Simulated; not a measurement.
The gradient vanishes at this geometry of MoH5 (point group C2v).

```xyz
6

Mo    -0.0001     0.1560     0.1624
H      0.0000    -0.0276     1.8569
H      1.4423    -0.5231    -0.3488
H      0.0001     1.7291    -0.4936
H     -1.4424    -0.5231    -0.3488
H      0.0000    -1.1693    -0.8282
```
Charge 0, spin multiplicity 2.

Task: A frequency calculation with PBE-D3(BJ)/def2-TZVP with def2 ECPs, unrestricted follows. What does it show?

Result: Minimum. Modes (cm⁻¹): 112, 284, 460, 881, 889, 949, 970, 1861, 1868, 1932, 1935, 1994. The finite-difference Hessian keeps the D3 coordination weights fixed. At this point <S²> = 0.76. Spin–orbit coupling is left out, which matters for heavy atoms. The multiplicity was held at 2; other spin states were not compared, and one may lie lower.
